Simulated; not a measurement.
The numbers below are computed, except where a source is named.
Ru V, configuration [Ar] 3d10 4s2 4p5 4d4 5p1 (not the ground configuration). Code: a radial shooting solver on a logarithmic mesh with Libxc functionals. Model: scalar-relativistic Kohn-Sham, PBE, spin-polarised, spherical densities, point nucleus; open shells are filled with parallel spins first (spin-orbit coupling, left out, can overturn this in heavy ions).

Unscreened Slater integrals over Kohn-Sham orbitals (eV). They are taken over the spin-up orbitals. Empty in this configuration: 5s.

integral     value
F0(5p,5p)   9.5172
F2(5p,5p)   5.1768
F0(5p,4d)   11.556
F2(5p,4d)   3.9174
G1(5p,4d)   1.4344
G3(5p,4d)   1.3291
F0(5p,4p)   11.897
F2(5p,4p)   3.3298
G0(5p,4p)  0.71146
G2(5p,4p)  0.94096
F0(5p,4s)   12.022
G1(5p,4s)   1.0055
F0(5p,5s)   10.053
G1(5p,5s)   6.7176
F0(4d,4d)   18.705
F2(4d,4d)   9.5950
F4(4d,4d)   6.3722
F0(4d,4p)   20.391
F2(4d,4p)   10.344
G1(4d,4p)   13.049
G3(4d,4p)   8.0684
F0(4d,4s)   21.009
G2(4d,4s)   9.7131
F0(4d,5s)   12.746
G2(4d,5s)   2.1239
F0(4p,4p)   22.679
F2(4p,4p)   12.002
F0(4p,4s)   23.559
G1(4p,4s)   16.075
F0(4p,5s)   13.179
G1(4p,5s)   1.1372
F0(4s,4s)   24.572
F0(4s,5s)   13.333
G0(4s,5s)  0.77174
F0(5s,5s)   10.738

Derived for the open shells (J is the average intra-shell exchange parameter used in DFT+U). 4p: J = F2/5 = 2.400 eV. 4d: Racah B = F2/49 - 5 F4/441 = 0.1236 eV, C = 35 F4/441 = 0.5057 eV, C/B = 4.09, F4/F2 = 0.664, J = (F2 + F4)/14 = 1.141 eV. 5p: J = F2/5 = 1.035 eV.

Run time: the calculation behind this took 0.3 s of wall time on one thread of Arm Neoverse N1. The host was shared, so the time is rough.
